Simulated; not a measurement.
Results of a calculation; reference values are marked as such.
Valence configurations of neutral darmstadtium (all share [Rn]). Level of theory: scalar-relativistic Kohn-Sham, r2SCAN, spin-polarised, spherical densities, finite nucleus; open shells are filled with parallel spins first (spin-orbit coupling, left out, can overturn this in heavy ions); meta-GGA in the generalised Kohn-Sham scheme; Fermi nuclear charge, rms radius 6.05 fm (estimated from 0.836 A^(1/3) + 0.57 fm) (a radial shooting solver on a logarithmic mesh with Libxc functionals). Energies are relative to 5f14 6d9 7s1; eigenvalues in eV for spin up.

[
 {"valence": "5f14 6d9 7s1", "E (eV)": "0.000", "moment (Bohr magnetons)": "2", "e(5f)": "-56.531", "e(6d)": "-6.371", "e(7p)": "-", "e(7s)": "-8.886"},
 {"valence": "5f13 6d10 7s1", "E (eV)": "53.452", "moment (Bohr magnetons)": "2", "e(5f)": "-62.960", "e(6d)": "-6.900", "e(7p)": "-", "e(7s)": "-8.788"},
 {"valence": "5f13 6d9 7s1 7p1", "E (eV)": "59.639", "moment (Bohr magnetons)": "4", "e(5f)": "-67.249", "e(6d)": "-10.567", "e(7p)": "-2.376", "e(7s)": "-11.614"},
 {"valence": "5f14 6d8 7s1 7p1", "E (eV)": "4.822", "moment (Bohr magnetons)": "4", "e(5f)": "-60.565", "e(6d)": "-9.798", "e(7p)": "-2.417", "e(7s)": "-11.548"},
 {"valence": "5f14 6d7.5 7s1.5 7p1", "E (eV)": "4.312", "moment (Bohr magnetons)": "4", "e(5f)": "-61.563", "e(6d)": "-10.437", "e(7p)": "-2.454", "e(7s)": "-11.767"},
 {"valence": "5f14 6d8.5 7s1.5", "E (eV)": "-0.996", "moment (Bohr magnetons)": "2", "e(5f)": "-57.409", "e(6d)": "-6.925", "e(7p)": "-", "e(7s)": "-9.069"},
 {"valence": "5f14 6d10", "E (eV)": "3.127", "moment (Bohr magnetons)": "0", "e(5f)": "-54.953", "e(6d)": "-4.916", "e(7p)": "-", "e(7s)": "-"},
 {"valence": "5f14 6d8 7s2", "E (eV)": "-2.039", "moment (Bohr magnetons)": "2", "e(5f)": "-58.296", "e(6d)": "-7.491", "e(7p)": "-", "e(7s)": "-9.242"},
 {"valence": "5f14 6d9 7s0.5 7p0.5", "E (eV)": "4.057", "moment (Bohr magnetons)": "2", "e(5f)": "-57.813", "e(6d)": "-7.470", "e(7p)": "-1.522", "e(7s)": "-9.623"},
 {"valence": "5f12 6d9 7s1 7p2", "E (eV)": "127.35", "moment (Bohr magnetons)": "6", "e(5f)": "-78.116", "e(6d)": "-14.731", "e(7p)": "-3.751", "e(7s)": "-14.138"}
]

A standard periodic table (an extrapolation for this element) lists [Rn] 5f14 6d9 7s1 as the ground configuration; this level of theory puts 5f14 6d8 7s2 lower, by 2.039 eV. The energies are those of spherical high-spin densities, not of single terms.

Run times: 10 timed runs behind this needed 0.34 to 0.38 s of wall time each (median 0.35 s), on one thread (processor not recorded).
